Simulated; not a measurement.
Values are calculated unless marked as measured or tabulated.
Valence configurations of neutral flerovium (all share [Rn]). Code: a radial shooting solver on a logarithmic mesh with Libxc functionals. Model: scalar-relativistic Kohn-Sham, PBEsol, spin-polarised, spherical densities, point nucleus; open shells are filled with parallel spins first (spin-orbit coupling, left out, can overturn this in heavy ions). Energies are relative to 5f14 6d10 7s2 7p2; eigenvalues in eV for spin up.

| valence | E (eV) | moment (Bohr magnetons) | e(5f) | e(6d) | e(7p) | e(7s) |
|---|---|---|---|---|---|---|
| 5f14 6d10 7s2 7p2 | 0.000 | 2 | -98.055 | -17.069 | -3.647 | -16.059 |
| 5f14 6d9 7s2 7p3 | 14.051 | 4 | -102.53 | -20.625 | -4.789 | -18.500 |
| 5f14 6d10 7s1 7p3 | 11.575 | 4 | -100.21 | -19.175 | -4.683 | -17.899 |
| 5f13 6d9 7s2 7p4 | 118.46 | 4 | -114.80 | -25.396 | -5.647 | -20.986 |
| 5f14 6d9.5 7s2 7p2.5 | 6.816 | 3 | -100.30 | -18.864 | -4.234 | -17.303 |
| 5f12 6d10 7s2 7p4 | 210.46 | 4 | -122.38 | -26.525 | -5.651 | -21.200 |
| 5f14 6d9.5 7s1.5 7p3 | 12.765 | 4 | -101.37 | -19.896 | -4.737 | -18.199 |
| 5f13 6d9 7s1 7p5 | 134.00 | 4 | -117.07 | -27.465 | -6.349 | -22.549 |
| 5f13.5 6d10 7s2 7p2.5 | 48.456 | 3 | -104.01 | -19.376 | -4.235 | -17.399 |
| 5f14 6d10 7p4 | 26.738 | 2 | -102.74 | -21.150 | -5.285 | - |

A standard periodic table (an extrapolation for this element) lists [Rn] 5f14 6d10 7s2 7p2 as the ground configuration; this level of theory agrees among the configurations tried. The energies are those of spherical high-spin densities, not of single terms.

Time and hardware: 10 timed runs behind this needed 0.42 to 0.47 s of wall time each (median 0.46 s), on one thread (processor not recorded).
